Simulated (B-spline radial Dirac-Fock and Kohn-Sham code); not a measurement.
Calculated with a radial atomic solver, using ΔSCF Dirac-Fock with Breit, self-energy and vacuum polarisation, finite nucleus, configuration average. Free neutral atoms.

Question: Order these X-ray lines by photon energy, lowest first.
A. Bi Lβ7
B. Ir Lγ2
C. Ir Lγ4
D. Tc Kα2
E. Am Lβ7
F. Ta Lγ4

Answer: F (11652.1 eV), B (12841.7 eV), A (13250.6 eV), C (13377.2 eV), E (18136.9 eV), D (18249.0 eV).
